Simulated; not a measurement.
Ideal-gas functions of CH₄FNOSi (`N=C(F)O[SiH3]`) at 298.15 K and 1 bar, from a frequency run at PBE0-D4/def2-TZVP.

Molar mass 93.13 g/mol, point group Cs (symmetry number 1), electronic degeneracy 1, moments of inertia 50.409, 202.77, 247.244 u Å². Harmonic wavenumbers (cm⁻¹, unscaled): 51, 116, 158, 469, 589, 700, 718, 751, 790, 826, 943, 946, 959, 1025, 1123, 1363, 1791, 2245, 2251, 2292, 3565.

Use S(trans) = R[1.5 ln M + 2.5 ln T − 1.1517]; rotational temperatures θ = 24.2544 K / I; S(rot) = R[ln(√π/σ · √(T³/θAθBθC)) + 1.5]; for each mode x = 1.438777 ν̃/T, S = R[x/(eˣ − 1) − ln(1 − e⁻ˣ)] and H = RT x/(eˣ − 1); 1 cm⁻¹ = 0.0119627 kJ/mol; R = 8.31446 J/(mol·K).

Task: By hand: the entropy, in J/(mol·K).

Result: Translation 165.4. Rotation: θ = 0.4812, 0.1196, 0.0981 K, giving 109.8. Vibration, mode by mode: 19.99, 13.25, 10.77, 3.10, 1.96, 1.28, 1.19, 1.05, 0.90, 0.78, 0.49, 0.49, 0.46, 0.35, 0.24, 0.09, 0.01, 0.00, 0.00, 0.00, 0.00, in all 56.4. Electronic 0.0. Sum 331.6 J/(mol·K).

Task: By hand: H − E and G − E in kJ/mol, counted from the electronic energy.

Result: Zero-point energy ½ × 23671 × 0.0119627 = 141.6; thermal vibration 8.5; translation, rotation and pV give 4 RT = 9.9. H − E = 160.0 kJ/mol, and G − E = 160.0 − 298.15 × 331.6/1000 = 61.1 kJ/mol.

Vibration gives 17 % of the entropy, 33.2 J/(mol·K) of it from the modes under 150 cm⁻¹: soft modes count most, and the harmonic formula is weakest for them. The sum counts one conformer and one mirror image; others add a mixing term.

Wall-clock times of runs on this molecule (9 atoms): PBE0-D4/def2-TZVP relaxation, 96 s; PBE0-D4/def2-TZVP vibrational analysis, 3.4 min. They ran on 2 threads of Intel Xeon Platinum 8488C. The hosts were shared with other jobs. The program was a development build.
